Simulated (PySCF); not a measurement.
FGeH₃Zn, SMILES [F][Zn][GeH3]. Heavy atoms are numbered as in [Zn:1]([F:2])[GeH3:3]. Hydrogens are named by the atom that carries them.

Geometry optimised at PBE0-D3(BJ)/def2-SVP. The structure was generated by enumeration; whether it is a known compound was not checked.

Calculation: PySCF with PBE/def2-TZVPD.

Mulliken values depend strongly on the basis, most of all with diffuse functions as here. ESP charges are fitted to the potential on shells at 1.4 to 2.0 van der Waals radii. Atomic charges (e), one atom of each kind:

```
atom        ESP fit  meta-Löwdin  Mulliken    IAO
----------  -------  -----------  --------  -----
Zn1               …         1.10      0.23   1.19
F2                …        -0.77     -0.52  -0.81
Ge3 (GeH3)        …        -0.27      0.17  -0.25
H on Ge3          …        -0.02      0.04  -0.05
```

Question: Some entries are withheld; supply them. (An estimate is asked for; the answer gives what the named calculation found.)

Answer: 
- Zn1, ESP fit: 0.69
- F2, ESP fit: -0.48
- Ge3 (GeH3), ESP fit: -0.40
- H on Ge3, ESP fit: 0.06
